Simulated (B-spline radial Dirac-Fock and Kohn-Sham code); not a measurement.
Electron momentum distribution of Md²¹⁺: Compton profiles

System: Md²¹⁺, 1s2 2s2 2p6 3s2 3p6 3d10 4s2 4p6 4d10 4f14 5s2 5p6 5d10 6s2.

The run's input, task.json:

```json
{"items": [{
  "Z": 101,
  "q": 21,
  "cfg": [[1, 0, 2], [2, 0, 2], [2, 1, 6], [3, 0, 2], [3, 1, 6], [3, 2, 10], [4, 0, 2], [4, 1, 6], [4, 2, 10], [4, 3, 14], [5, 0, 2], [5, 1, 6], [5, 2, 10], [6, 0, 2]],
  "A": 258,
  "rrms": 5.8921,
  "do": ["scatter"],
  "s": [0.0, 0.05, 0.1, 0.15, 0.2, 0.25, 0.3, 0.35, 0.4, 0.45, 0.5, 0.6, 0.7, 0.8, 0.9, 1.0, 1.1, 1.2, 1.4, 1.6, 1.8, 2.0, 2.5, 3.0, 3.5, 4.0, 5.0, 6.0],
  "pz": [0, 0.1, 0.14, 0.19, 0.25, 0.34, 0.47, 0.63, 0.86, 1.2, 1.6, 2.2, 3.0, 4.0, 5.5, 7.5, 10.0, 14.0, 19.0, 26.0, 35.0],
  "hv_scatter": [1000, 2000, 5000, 20000, 30000, 100000, 200000, 500000]
}]}
```

Command: `python xray_run.py task.json out`

The computed values come from a radial finite-basis atomic code: the impulse approximation on Dirac-Fock orbitals of the configuration average with a finite nucleus. pz is in atomic units of momentum; subshell profiles are per electron, for a selection of subshells; open shells are spread over both j values by their weights.

```csv
pz,J total,J 2p1/2,J 4d3/2,J 4d5/2,J 6s1/2
0,5.164,0.0109,0.0504,0.0520,0.309
0.19,5.148,0.0109,0.0504,0.0520,0.303
0.25,5.136,0.0109,0.0504,0.0520,0.298
0.34,5.112,0.0109,0.0504,0.0520,0.288
0.47,5.067,0.0109,0.0504,0.0520,0.270
0.63,4.997,0.0109,0.0504,0.0520,0.243
0.86,4.876,0.0109,0.0504,0.0520,0.198
1.2,4.680,0.0109,0.0504,0.0520,0.133
1.6,4.456,0.0109,0.0504,0.0520,0.0787
2.2,4.144,0.0109,0.0503,0.0519,0.0496
3,3.665,0.0109,0.0500,0.0516,0.0467
4,2.971,0.0109,0.0490,0.0504,0.0267
5.5,2.221,0.0109,0.0447,0.0453,0.00849
7.5,1.712,0.0109,0.0335,0.0329,0.00678
10,1.218,0.0108,0.0177,0.0165,0.00187
14,0.6982,0.0106,0.00445,0.00399,0.00104
19,0.3963,0.0100,0.00217,0.00228,0.000376
26,0.2065,0.00877,0.00184,0.00182,0.000103
35,0.1029,0.00667,0.000832,0.000740,7.93e-05
```

J(0) = 5.164. The 5d5/2 subshell gives the largest part, 13 %.

Mean momentum ⟨p⟩ by subshell (a.u.): 1s1/2 135, 2s1/2 47.9, 2p1/2 61.5, 2p3/2 46.2, 3s1/2 23.2, 3p1/2 27.6, 3p3/2 23.0, 3d3/2 27.6, 3d5/2 26.4, 4s1/2 12.6, 4p1/2 14.1, 4p3/2 12.3, 4d3/2 13.9, 4d5/2 13.4, 4f5/2 14.8, 4f7/2 14.6, 5s1/2 6.76, 5p1/2 7.31, 5p3/2 6.53, 5d3/2 6.96, 5d5/2 6.74, 6s1/2 4.12.
